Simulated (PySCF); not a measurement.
C₃H₉ClGe, charge +1, doublet, geometry from GFN2-xTB (a state made from the parent by changing its charge; the spin is typed, not shown lowest). Base run: CASSCF(3,3)/STO-3G (PySCF).

Here is a job for PySCF.
```python
from pyscf import gto, scf, mcscf
import numpy

mol = gto.Mole()
mol.atom = '''
    C    -0.783589    1.635745   -1.149345
    Ge   -0.068574    0.027625   -0.232816
    C     1.640437   -0.810992   -1.033839
    C    -1.246647   -1.667968   -0.285158
    Cl    0.345515    0.406011    1.797124
    H    -0.992278    1.424892   -2.195451
    H    -1.701564    1.959643   -0.660414
    H    -0.059435    2.447078   -1.086252
    H     1.963025   -1.632601   -0.402405
    H     1.410017   -1.146274   -2.039795
    H     2.369633   -0.005438   -1.038243
    H    -1.357491   -1.967757   -1.322122
    H    -2.195638   -1.360553    0.145627
    H    -0.776858   -2.445884    0.308104
'''
mol.basis = 'sto-3g'
mol.charge = 1
mol.spin = 1
mol.verbose = 4
mol.build()

mf = scf.ROHF(mol)
mf.kernel()
mc = mcscf.CASSCF(mf, 3, 3)
mc.fix_spin_(ss=0.75)
mc.kernel()
occ = numpy.linalg.eigvalsh(mc.fcisolver.make_rdm1(mc.ci, mc.ncas, mc.nelecas))[::-1]
ss = mc.fcisolver.spin_square(mc.ci, mc.ncas, mc.nelecas)[0]
print('natural occupations', occ.round(4), ' <S^2>', round(ss, 4))
```

The base run was repeated with changes; each row names its change, and settings that it needs were set with it.

```
change                                  ΔE vs base (kcal/mol)                 natural occupations  <S^2> of the state  core-seconds (rough)        outcome
--------------------------------------  ---------------------  ----------------------------------  ------------------  --------------------  -------------
base                                                    0.000                      1.96 1.00 0.04                0.75                     5      converged
orbitals = fixed (CASCI)                                    …                                   …                0.75                     1      converged
state_average = 2 states                                 9.64                                   -                   -                     4      converged
fix_spin_ = off                                         0.000                      1.96 1.00 0.04                0.75                     4      converged
active space = 5 electrons, 7 orbitals                 -10.28  1.98 1.95 1.00 0.04 0.01 0.01 0.00                0.75                    20      converged
active space = 7 electrons, 6 orbitals                      …                                   …                0.75                    20      converged
active space = 9 electrons, 9 orbitals                      …                                   …                0.75                    10      converged
active space = 7 electrons, 5 orbitals                      -                                   -                   -                     -  not converged
correction = SC-NEVPT2                                 -122.0                      1.96 1.00 0.04                0.75                     5      converged
conv_tol = 1e-5                                         0.000                      1.96 1.00 0.04                0.75                     3      converged
active space = 9 electrons, 7 orbitals                  -9.60  2.00 2.00 1.99 1.96 1.00 0.04 0.02                0.75                    10      converged
```

### Question
Complete the blanks.

### Answer

- orbitals = fixed (CASCI), ΔE vs base (kcal/mol): 11.98
- orbitals = fixed (CASCI), natural occupations: 2.00 1.00 0.00
- active space = 7 electrons, 6 orbitals, ΔE vs base (kcal/mol): -8.49
- active space = 7 electrons, 6 orbitals, natural occupations: 2.00 1.99 1.95 1.00 0.04 0.02
- active space = 9 electrons, 9 orbitals, ΔE vs base (kcal/mol): -29.97
- active space = 9 electrons, 9 orbitals, natural occupations: 1.98 1.97 1.97 1.95 1.02 0.04 0.03 0.02 0.02

Active orbitals are taken around the Fermi level unless the row says otherwise; CASSCF can end in different local minima, and two programs can end on different orbitals. State-averaged rows give the lowest state.

Open shells are given as the SCF converged; they aren't shown to be the lowest states, and a large step between rows can be another state.
